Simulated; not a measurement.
Values are calculated unless marked as measured or tabulated.
Species: Ge21+. Configuration: [Ne] 3s1. Level of theory: scalar-relativistic Kohn-Sham, LDA (Slater exchange, VWN5 correlation), spin-polarised, spherical densities, finite nucleus; open shells are filled with parallel spins first; Fermi nuclear charge, rms radius 4.0742 fm (a radial shooting solver on a logarithmic mesh with Libxc functionals).

Radial electron density D(r) = 4 pi r^2 rho(r):

```
   r/bohr * D(r) (the largest magnitude, 42.8, reaches the edge; | marks zero)
 0.003791 |    *
  0.00424 |     *
 0.004743 |      *
 0.005305 |       *
 0.005934 |         *
 0.006584 |          *
 0.007364 |            *
 0.008237 |               *
 0.009213 |                  *
  0.01022 |                    *
  0.01143 |                       *
  0.01279 |                           *
  0.01431 |                              *
    0.016 |                                  *
  0.01775 |                                      *
  0.01986 |                                         *
  0.02221 |                                            *
  0.02484 |                                               *
  0.02779 |                                                *
  0.03083 |                                                 *
  0.03449 |                                                 *
  0.03858 |                                                *
  0.04315 |                                              *
  0.04826 |                                            *
  0.05355 |                                          *
   0.0599 |                                       *
    0.067 |                                      *
  0.07494 |                                      *
  0.08382 |                                       *
    0.093 |                                          *
    0.104 |                                             *
   0.1164 |                                                 *
   0.1301 |                                                    *
   0.1456 |                                                      *
   0.1615 |                                                     *
   0.1807 |                                                  *
   0.2021 |                                           *
    0.226 |                                   *
   0.2528 |                           *
   0.2805 |                   *
   0.3138 |             *
   0.3509 |        *
   0.3925 |     *
   0.4356 |    *
   0.4872 |   *
   0.5449 |  *
   0.6095 |  *
   0.6817 | *
   0.7564 |*
   0.8461 *
   0.9464 *
    1.059 *
    1.184 *
    1.314 *
    1.469 *
```

D(r) has 2 maxima, at r = 0.0326, 0.148 bohr, and minima at 0.0720 bohr, inside which lie 2.13 electrons.

Timing: the calculation behind this needed 0.11 s on one thread (processor not recorded).
